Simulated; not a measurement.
All-electron atom: Sg2+ in [Rn] 5f14 6d0.5 7s1 7p2.5 (fractional occupations, a model configuration). All-electron calculation, scalar-relativistic Kohn-Sham, BLYP, spin-unpolarised, spherical densities, finite nucleus; Fermi nuclear charge, rms radius 5.97 fm (estimated from 0.836 A^(1/3) + 0.57 fm). Program: a radial shooting solver on a logarithmic mesh with Libxc functionals.

Unscreened Slater integrals over Kohn-Sham orbitals (eV).

integral     value
F0(7p,7p)   7.4565
F2(7p,7p)   4.1345
F0(7p,7s)   8.2971
G1(7p,7s)   4.5141
F0(7p,6d)   8.8160
F2(7p,6d)   3.4691
G1(7p,6d)   1.7792
G3(7p,6d)   1.4350
F0(7p,5f)   9.6365
F2(7p,5f)   1.6269
G2(7p,5f)  0.41278
G4(7p,5f)  0.37431
F0(7s,7s)   9.7597
F0(7s,6d)   10.832
G2(7s,6d)   3.8992
F0(7s,5f)   12.337
G3(7s,5f)  0.65881
F0(6d,6d)   12.866
F2(6d,6d)   6.9249
F4(6d,6d)   4.6529
F0(6d,5f)   15.946
F2(6d,5f)   4.9045
F4(6d,5f)   2.4925
G1(6d,5f)   2.0026
G3(6d,5f)   1.6931
G5(6d,5f)   1.3341
F0(5f,5f)   28.767
F2(5f,5f)   14.508
F4(5f,5f)   9.5863
F6(5f,5f)   7.0864

Derived for the open shells (J is the average intra-shell exchange parameter used in DFT+U). 6d: Racah B = F2/49 - 5 F4/441 = 0.08857 eV, C = 35 F4/441 = 0.3693 eV, C/B = 4.17, F4/F2 = 0.672, J = (F2 + F4)/14 = 0.8270 eV. 7p: J = F2/5 = 0.8269 eV.

Cost: the run behind this took 0.26 s on one thread of Arm Neoverse N1. The host was shared with other jobs, which can slow a run.
